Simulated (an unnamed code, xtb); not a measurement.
## Relative energy of two isomers of C4H8FNO

We compare a, `C[C@H](F)CC(N)=O`, a singlet, with b, `CC[C@H](F)C(N)=O`, a singlet. Both are isolated molecules in the gas phase, relaxed with PBE0-D3(BJ)/def2-SVP, each in the lowest conformer that the search found.

Question: Estimate E(b) − E(a) at the level CCSD(T)/def2-SVP + ΔMP2/def2-TZVPP.

Answer: Calculated at CCSD(T)/def2-SVP + ΔMP2/def2-TZVPP: E(b) − E(a) = +1.55 kcal/mol, so structure a lies lower.

Level by level:

```
                             level              geometry  E(b) − E(a) (kcal/mol)  departure from the last row (kcal/mol)  job, with rough time for the two
                          GFN2-xTB              GFN2-xTB                     +2.21                                   +0.66                      optimisation
                         HF/STO-3G              GFN2-xTB                     +1.06                                   −0.49              single point, 0.34 s
                r2SCAN-D4/def2-SVP              GFN2-xTB                     +1.20                                   −0.35               single point, 3.4 s
              PBE0-D3(BJ)/def2-SVP  PBE0-D3(BJ)/def2-SVP                     +1.44                                   −0.10                optimisation, 58 s
                       HF/def2-SVP  PBE0-D3(BJ)/def2-SVP                     +0.47                                   −1.07           part of the CCSD(T) run
                      MP2/def2-SVP  PBE0-D3(BJ)/def2-SVP                     +1.43                                   −0.12           part of the CCSD(T) run
                  CCSD(T)/def2-SVP  PBE0-D3(BJ)/def2-SVP                     +1.36                                   −0.19                      single point
CCSD(T)/def2-SVP + ΔMP2/def2-TZVPP  PBE0-D3(BJ)/def2-SVP                     +1.55                                                        single point, 82 s
```

As drawn, both hold the same kinds of bond in the same numbers.

HF/def2-SVP finds them nearly level. The largest departure from CCSD(T)/def2-SVP + ΔMP2/def2-TZVPP is that of HF/def2-SVP, 1.07 kcal/mol. The last row adds to CCSD(T) the change of the MP2 difference between the two basis sets, here +0.19 kcal/mol.

With thermal terms from frequencies at re-optimised GFN2-xTB minima (ideal gas, soft modes damped towards free rotors, one conformer each, 298.15 K, 1 atm): on the last row, ΔE + ΔZPE = +1.52, ΔH = +1.60, ΔG = +1.39 kcal/mol.

The correlated steps freeze 7 core orbitals. Codes used: unnamed code, xtb 6.7.1; the last row on 4 threads of Arm Neoverse V1 on a shared host.

Wall time of the runs with 15 atoms in the input: unnamed code (10 runs), 0.16 to 33 s each. They ran on 4 threads of Arm Neoverse V1. The machines were shared, and the unnamed code was a development build.
